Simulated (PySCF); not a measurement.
Predicted microwave data (PBE0/pcSseg-1 in PySCF (dipole) on a GFN2-xTB geometry, gas phase) for one isomer of C7H11N:

* Rotational constants: A = 8437, B = 836.8, C = 811.0 MHz
* Dipole components: |μa| = 0.46 D, |μb| = 0.00 D, |μc| = 1.20 D
* Inertial defect: -40.67 u·Å²
* κ: -0.99

Question: Which structure is it? (One computed conformer of each.)
A. `[CH2:1]=[CH:2]/[CH:3]=[N:4]/[CH:5]1[CH2:6][CH2:7][CH2:8]1` with C1–C2–C3–N4 179°, C3–N4–C5–C6 131°, N4–C5–C6–C7 128°, C5–C6–C7–C8 -12°, C6–C7–C8–C5 12°, N4–C5–C8–C7 -128°
B. `[CH2:1]=[N:2][C@@H:3]1[CH2:4][CH2:5][C@@H:6]2[CH2:7][C@H:8]12` with C1–N2–C3–C4 -127°, N2–C3–C4–C5 -144°, C3–C4–C5–C6 27°, C4–C5–C6–C7 48°, C5–C6–C7–C8 -97°
C. `[CH2:1]=[CH:2][C:3](=[CH2:4])[C:5](=[CH2:6])[CH2:7][NH2:8]` with C1–C2–C3–C4 172°, C2–C3–C5–C6 100°, C3–C5–C7–N8 -177°, C5–C7–N8–H 65° and -177°
D. `[H]/[N:4]=[CH:3]/[C:2](=[CH2:1])[CH:5]=[C:6]([CH3:7])[CH3:8]` with C1–C2–C3–N4 175°, C1–C2–C5–C6 39°

Answer: A. It is C=C/C=N/C1CCC1, a near-prolate asymmetric top, point group Cs. The candidates at the same level (rigid rotor, commonest isotopes):

```json
{"SMILES": "C=CC(=C)C(=C)CN", "A (MHz)": "2866", "B (MHz)": "1468", "C (MHz)": "1249", "μa (D)": "0.34", "μb (D)": "0.48", "μc (D)": "1.34", "Δ (u·Å²)": "-115.89", "point group": "C1", "rotor": "asymmetric top"}
{"SMILES": "[H]/N=C/C(=C)C=C(C)C", "A (MHz)": "3339", "B (MHz)": "1317", "C (MHz)": "1008", "μa (D)": "0.25", "μb (D)": "1.43", "μc (D)": "0.27", "Δ (u·Å²)": "-33.71", "point group": "C1", "rotor": "asymmetric top"}
{"SMILES": "C=C/C=N/C1CCC1", "A (MHz)": "8437", "B (MHz)": "836.8", "C (MHz)": "811.0", "μa (D)": "0.46", "μb (D)": "0.00", "μc (D)": "1.20", "Δ (u·Å²)": "-40.67", "point group": "Cs", "rotor": "near-prolate asymmetric top"}
{"SMILES": "C=N[C@@H]1CC[C@@H]2C[C@@H]21", "A (MHz)": "4208", "B (MHz)": "1652", "C (MHz)": "1370", "μa (D)": "0.19", "μb (D)": "0.40", "μc (D)": "1.27", "Δ (u·Å²)": "-57.13", "point group": "C1", "rotor": "asymmetric top"}
```

`C=N[C@@H]1CC[C@@H]2C[C@@H]21` has B 97 % too high; `C=CC(=C)C(=C)CN` has B 75 % too high; `[H]/N=C/C(=C)C=C(C)C` has A 60 % too low. In the right answer the mirror of this Cs structure is the ac plane, so μb vanishes by symmetry (the 0.01 D computed is a residue). No structure here is proved a minimum.

Timing: 4 timed runs behind this (PBE0/pcSseg-1 NMR shielding; inputs of 19 atoms) needed 25 to 79 s of wall time each, on one thread of Arm Neoverse V1 or Intel Xeon at 2.5 GHz (where recorded). Some hosts were shared, so the times are rough.
